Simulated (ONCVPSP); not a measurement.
# revPBE ONCV dataset for W, scalar-relativistic all-electron reference.

```
Element                 : W
Generator               : ONCVPSP 4.0.1
Type                    : optimised norm-conserving Vanderbilt (ONCV)
Functional              : revPBE
Relativity              : scalar-relativistic
Frozen core             : [Kr] 4d10 4f14
Valence charge          : 14
Reference configuration : 5s2 5p6 5d4 6s1 (charge +1)
Partial waves           : 5s+6s: rc 1.55 bohr, ncon 5, nbas 9, qcut 9.9 1/bohr, 2 projectors; 5p: rc 1.40 bohr, ncon 4, nbas 7, qcut 5.2 1/bohr, 2 projectors, debl 1.5 Ha; 5d: rc 1.40 bohr, ncon 4, nbas 8, qcut 6.2 1/bohr, local
Local potential         : the d channel
Core correction         : none
```

**Question.** Does this generation succeed?

**Answer.** No. ONCVPSP 4.0.1 stopped with "ERROR pspot: first pseudo wave function has node, program will stop": the optimised pseudo-wave of the first projector has a node, so the radial equation cannot be inverted for a potential. It happened in the s channel.

Timing: the ONCVPSP run behind this lasted 0.27 s of wall time on one thread (processor not recorded).
